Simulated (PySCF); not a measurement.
**A series of derivatives of O=C=C(C=O)C[SiH3]**

Parent skeleton `[O:1]=[C:2]=[C:3]([CH:4]=[O:5])[CH2:6][SiH3:7]`; one hydrogen on atom 6 is replaced by X. Hydrogens on one atom are averaged.

Calculated, not measured (PySCF 2.14): GFN2-xTB structure, shielding tensors at PBE0/pcSseg-1 (GIAO). Relativity neglected, averaged over atoms made equivalent by symmetry, fast rotation or ring inversion, one conformer, in vacuum.

Scale: $^{17}$O against H2O; $^{13}$C, $^{29}$Si, $^{1}$H against TMS (reference shieldings calculated alike).

Parent (X = H): O1 420.3, C2 210.5, C3 49.4, C4 186.2, O5 647.6, C6 4.1, Si7 -72.1, H(C4) 10.01, H(C6) 1.53 ppm. Effects are Δδ = δ(X) − δ(H), positive for deshielding.

(1) Order these by the shift of C6, most shielded first.
A. X = CH=NMe
B. X = OCHO
C. X = CH2SiH3
D. X = C2H5

(2) Order these by the shift of O5, most shielded first.
A. X = OCHO
B. X = C2H5
C. X = CH=NMe
D. X = CH2SiH3

## Answers

(1) C (+12.1 ppm), D (+20.3 ppm), A (+29.5 ppm), B (+57.2 ppm).

(2) C (-67.8 ppm), B (-52.0 ppm), D (-3.4 ppm), A (-1.5 ppm).

Unscaled 17O shifts of doubly bonded oxygen tend to come out too high, by tens of ppm or more. Experimental scales use liquid or dissolved standards, which lie at an offset from isolated H2O (liquid H2O: subtract about 36 ppm).

Time and hardware: 5 timed runs behind this (PBE0/pcSseg-1 NMR shielding; inputs of 13 to 19 atoms) took 18 to 89 s of wall time each (median 40 s), on one thread of Arm Neoverse V2 or Intel Xeon Platinum 8259CL. The hosts were shared with other jobs.
